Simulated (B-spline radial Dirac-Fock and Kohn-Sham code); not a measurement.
# Ionisation of each subshell: Fm²⁶⁺

System: Fm²⁶⁺ in the configuration 1s2 2s2 2p6 3s2 3p6 3d10 4s2 4p6 4d10 4f14 5s2 5p6 5d6; nuclear rms radius 5.8852 fm (A = 257).

Method: Dirac-Fock ΔSCF + Breit + QED. Computed with a B-spline atomic structure program. The model has no electron correlation. Energies are counted from the vacuum level.

All terms are in eV, carry their sign (relaxation lowers the binding energy) and add up to the binding energy; ⟨r⟩ is the mean radius of the orbital in the initial state.

```
  subshell  −ε (Koopmans)  relaxation    Gaunt  retardation      QED  binding energy  ⟨r⟩ (bohr)
    K (1s)       143723.0     -100.21  -715.40        69.83  -346.18        142631.0       0.012
   L1 (2s)        28495.9      -54.80   -91.56         7.41   -60.63         28296.3       0.049
L2 (2p1/2)        27561.1      -61.32  -152.77        13.40    -7.47         27353.0       0.040
L3 (2p3/2)        21709.2      -53.33   -92.12        23.03    -8.51         21578.3       0.051
   M1 (3s)         7979.9      -26.62   -19.14         1.64   -14.21          7921.5       0.129
M2 (3p1/2)         7552.2      -28.41   -31.36         2.20    -2.19          7492.4       0.121
M3 (3p3/2)         6160.7      -24.22   -18.46         4.85    -2.38          6120.5       0.141
M4 (3d3/2)         5501.2      -28.13   -14.02         1.44     0.91          5461.4       0.121
M5 (3d5/2)         5235.7      -26.80   -10.00         1.57     0.28          5200.7       0.127
   N1 (4s)         2663.6       -8.39    -4.91         0.45    -3.92          2646.9       0.278
N2 (4p1/2)         2464.2       -8.65    -7.98         0.55    -0.52          2447.6       0.275
N3 (4p3/2)         2078.8       -6.79    -4.34         1.26    -0.60          2068.3       0.312
N4 (4d3/2)         1765.2       -7.32    -2.77         0.26     0.27          1755.6       0.305
N5 (4d5/2)         1696.0       -6.78    -1.76         0.30     0.11          1687.9       0.316
N6 (4f5/2)         1284.4       -7.82    -0.42        -0.06     0.28          1276.4       0.297
N7 (4f7/2)         1265.3       -7.54     0.05        -0.05     0.21          1258.0       0.302
   O1 (5s)         1102.9       -1.35    -1.46         0.14    -1.15          1099.1       0.551
O2 (5p1/2)         1013.5       -1.34    -2.24         0.15    -0.14          1009.9       0.562
O3 (5p3/2)          901.7       -0.98    -1.22         0.38    -0.16           899.7       0.623
 O4,5 (5d)          757.7       -0.84    -0.53         0.09     0.06           756.4       0.670
```

For the deepest level, K (1s), the Breit terms make up -0.453 % of the binding energy, QED -0.243 % and orbital relaxation -0.070 %.

Spin-orbit splittings: 2p 5774.7 eV, 3p 1372.0 eV, 3d 260.7 eV, 4p 379.3 eV, 4d 67.74 eV, 4f 18.42 eV, 5p 110.1 eV.

Going to the tabulated ground configuration of the next ion removes an electron from O4,5 (5d), computed at 756.4 eV. NIST lists 749 ± 4 eV as the ionisation energy of this species (theoretical), -7.42 eV from the computed value. Where a p, d or f shell is open in either ion the computed value averages over both j values and all terms, while the table refers to the lowest levels; that difference holds spin-orbit splitting (largest in heavy or highly charged ions), term energies where several electrons share open shells, and correlation, and it can reach 10 % or more.
